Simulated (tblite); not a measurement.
C$_{5}$H$_{5}$Tl, triplet, at the geometry of the source list (GFN-xTB shapes and energies of metal compounds can be far from the true ones) (a higher spin typed on purpose: for a closed-shell molecule this is an excited state); IPEA1-xTB run with tblite 0.6.0.

The tblite input:
```
$ tblite run mol.xyz --method ipea1 --charge 0 --spin 2 --json tblite.json --no-restart

# file mol.xyz
11

Tl     1.53740000     0.15470000    -1.58260000
C      0.38200000    -1.04520000     0.47540000
C     -0.63260000    -0.90450000    -0.49570000
C     -0.91450000     0.47210000    -0.63620000
C     -0.07470000     1.18170000     0.24900000
C      0.72630000     0.24360000     0.93660000
H      0.71050000    -1.97410000     0.90830000
H     -1.20550000    -1.70820000    -0.92630000
H     -1.73780000     0.88990000    -1.18940000
H     -0.15210000     2.22960000     0.48190000
H      1.36110000     0.46030000     1.77900000
```

The log (banner, timings and long lists left out):

```
xTB calculator
 | screened Coulomb repulsion
 | Coulomb electrostatics
 |  * isotropic Klopman-Ohno-Mataga-Nishimoto electrostatics
 |  * onsite third-order electrostatics
 | DFT-D3(BJ) dispersion correction

halogen bonding energy    0.0000000000000E+00 Eh
repulsion energy          3.2752362969609E-01 Eh
dispersion energy        -4.1152068203596E-03 Eh
number of electrons       2.8000000000000E+01 e
integral cutoff           4.0000000000000E+01 bohr

------------------------------------------------------------
  cycle        total energy    energy error   density error
------------------------------------------------------------
      1     -15.31865683242  -1.5642065E+01   6.2187542E-01
      2     -15.58637663926  -2.6771981E-01   3.1051898E-01
      3     -15.67470159254  -8.8324953E-02   1.9536203E-01
      4     -15.61666444510   5.8037147E-02   1.3548555E-01
      5     -15.59943249430   1.7231951E-02   1.3455408E-01
      6     -15.70262237664  -1.0318988E-01   1.5662026E-02
      7     -15.70286027457  -2.3789792E-04   9.8402927E-03
      8     -15.70366924019  -8.0896562E-04   3.3058415E-03
      9     -15.70349401839   1.7522180E-04   6.3265743E-03
     10     -15.70369776406  -2.0374567E-04   1.7065906E-03
     11     -15.70370076291  -2.9988528E-06   1.4826358E-03
     12     -15.70371163664  -1.0873732E-05   1.3382626E-04
     13     -15.70371165206  -1.5420216E-08   1.6632293E-04
     14     -15.70371176012  -1.0806162E-07   5.1370945E-05
     15     -15.70371176972  -9.5972936E-09   1.6883080E-05
------------------------------------------------------------

electronic energy        -1.6027120192596E+01 Eh
total energy             -1.5703711769720E+01 Eh

Post processing:
 | Mayer-Wiberg bond orders

[Info] JSON dump of results written to 'tblite.json'
```
